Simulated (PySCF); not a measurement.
Unrelated species, one level of theory. Computed with TDDFT PBE0/def2-SVPD, vertical, gas phase, core orbitals frozen in the response in PySCF. Geometries: GFN2-xTB; one conformer of each isolated species. Triplets are in the Tamm–Dancoff approximation. Ions are computed without counter-ions or solvent.

**Question.** Rank by computed lowest singlet excitation energy, highest first.
A. `C[S@@](=O)[C@@H]1[CH+]C=CC1`
B. `C=CN(C)C(=C)OC`
C. `CNP(C)COC`
D. `CC(C)[SiH](C)C`
E. `C1C/C(=N\[H])C[C@@H]1OC`
F. `C(SCC=O)(F)=C`
G. `C=CC(=O)N(C)CC`
H. `CCO[C@H](C#N)CC`

**Answer.** D (7.33 eV), H (7.04 eV), C (5.85 eV), B (5.27 eV), E (5.10 eV), G (4.59 eV), F (4.11 eV), A (2.53 eV).

```
                     SMILES  S1 (eV)  HOMO (eV)  α (au)  first f ≥ 0.01 (nm)  f (S1)    S1 mainly
             CC(C)[SiH](C)C     7.33      -7.71    88.8                  161   0.000    H→L (95%)
            CCO[C@H](C#N)CC     7.04      -8.25    81.0                  154   0.003    H→L (87%)
                  CNP(C)COC     5.85      -6.38    90.9                  198   0.008    H→L (68%)
             C=CN(C)C(=C)OC     5.27      -5.64    92.1                  235   0.155    H→L (61%)
    [H]/N=C1\CC[C@@H](OC)C1     5.10      -7.13    81.4                  184   0.002    H→L (92%)
             C=CC(=O)N(C)CC     4.59      -6.94    85.8                  242   0.001  H-1→L (91%)
                C=C(F)SCC=O     4.11      -7.00    72.3                  223   0.006    H→L (62%)
C[S@@](=O)[C@@H]1[CH+]C=CC1     2.53     -11.90    97.4                  489   0.033    H→L (78%)
```

H and L stand for HOMO and LUMO.

Mean S1 by what the SMILES shows (count): single bonds only 6.59 eV (2); a double or triple bond but no aromatic ring 4.77 eV (6).

- `CC(C)[SiH](C)C`: Löwdin shares by element: HOMO carbon 49% or more, silicon 19% (atoms not listed hold the other 32%); LUMO carbon 28% or more, silicon 15% (atoms not listed hold the other 57%).
- `CCO[C@H](C#N)CC`: Löwdin shares by element: HOMO oxygen 58%, carbon 13% or more, hydrogen 12% or more (atoms not listed hold the other 16%); LUMO carbon 34% or more, nitrogen 22%, hydrogen 9% or more (atoms not listed hold the other 35%).
- `CNP(C)COC`: Löwdin shares by element: HOMO nitrogen 34%, phosphorus 31%, carbon 20% or more (atoms not listed hold the other 15%); LUMO carbon 34% or more, phosphorus 8% (atoms not listed hold the other 58%).
- `C=CN(C)C(=C)OC`: Löwdin shares by element: HOMO carbon 50% or more, nitrogen 24% (atoms not listed hold the other 26%); LUMO carbon 68% or more (atoms not listed hold the other 32%).
- `[H]/N=C1\CC[C@@H](OC)C1`: Löwdin shares by element: HOMO nitrogen 49%, carbon 19% or more, oxygen 9% (atoms not listed hold the other 23%); LUMO carbon 48% or more, nitrogen 27% (atoms not listed hold the other 25%).
- `C=CC(=O)N(C)CC`: Löwdin shares by element: HOMO nitrogen 41%, oxygen 26%, carbon 13% or more (atoms not listed hold the other 20%); LUMO carbon 68% or more, oxygen 10% (atoms not listed hold the other 23%).
- `C=C(F)SCC=O`: Löwdin shares by element: HOMO carbon 48% or more, sulfur 39%; LUMO carbon 45% or more, oxygen 33%, sulfur 12%.
- `C[S@@](=O)[C@@H]1[CH+]C=CC1`: Löwdin shares by element: HOMO oxygen 38%, sulfur 28%, carbon 18% or more (atoms not listed hold the other 16%); LUMO carbon 49% or more, sulfur 15%, oxygen 9% (atoms not listed hold the other 27%).

Run times: 8 timed runs behind this (TDDFT PBE0/def2-SVPD; inputs of 12 to 20 atoms) needed 45 to 86 s of wall time each (median 55 s), on one thread of various Arm Neoverse processors (where recorded). Some hosts were shared with other jobs, which can slow a run.
